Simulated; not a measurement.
`OB(F)F` + CH₃OH → `COB(F)F` + H₂O at 500 K and 1 bar (ligand exchange at a B–O bond).

Isolated molecules relaxed with PBE0-D4/def2-TZVP; ΔE leaves out vibrations. CBS: MP2 limit from def2 TZ/QZ plus the TZ coupled-cluster correction, frozen cores. This one scheme is used for every species. Each species was taken in one conformer, which may not be the lowest.

```csv
species,CCSD(T)/CBS energy (Eh),H − E (kJ/mol),S (J/(mol·K))
`OB(F)F`,-300.33752,91.0,306.4
CH₃OH,-115.61712,157.0,265.4
`COB(F)F`,-339.57759,174.5,363.5
H₂O,-76.37941,73.2,206.3
```

H − E and S are ideal-gas, rigid-rotor, harmonic terms from PBE0-D4/def2-TZVP, for one conformer and one mirror image of each species. 1 Eh = 2625.50 kJ/mol, R = 8.31446 J/(mol·K).

By hand: ΔE, ΔH, ΔS and ΔG.

ΔE = (-339.57759) + (-76.37941) − (-300.33752) − (-115.61712) = -0.00236 Eh = -6.2 kJ/mol. Δ(H − E) = 174.5 + 73.2 − 91.0 − 157.0 = -0.3, so ΔH = -6.5 kJ/mol. ΔS = 363.5 + 206.3 − 306.4 − 265.4 = -2.0 J/(mol·K). ΔG = -6.5 − 500 × (-2.0)/1000 = -5.5 kJ/mol.

By hand: the equilibrium constant, and the temperature at which ΔG would vanish if ΔH and ΔS stayed fixed.

log₁₀ K = −ΔG/(RT ln 10) = 0.6. ΔG = 0 at ΔH/ΔS = 3250 K, far beyond where these terms or the molecules hold.

The number of gas molecules stays the same, so ΔS is small and ΔH decides. The sign of ΔG lies within the doubt. A doubt of 5 kJ/mol in ΔE shifts log₁₀ K by 0.5 here. Other conformers and mirror images would add mixing entropy, several J/(mol·K) or more a flexible species. Modes under 60 cm⁻¹, often nearly free rotors, make the harmonic entropy too high. These are equilibria of isolated gas molecules and say nothing of rates. Largest T1 diagnostic: 0.012 (customary marks: 0.02 for closed shells, 0.045 for open ones).

Wall-clock times of runs on species here (3 to 8 atoms): PBE0-D4/def2-TZVP relaxation (4 runs), 0.8 to 45 s each; PBE0-D4/def2-TZVP vibrational analysis (4 runs), 0.8 s to 1.9 min each. They ran on 2 to 4 threads of Intel Xeon Platinum 8259CL (where recorded). Some hosts were shared, so the times are rough. The program was a development build.
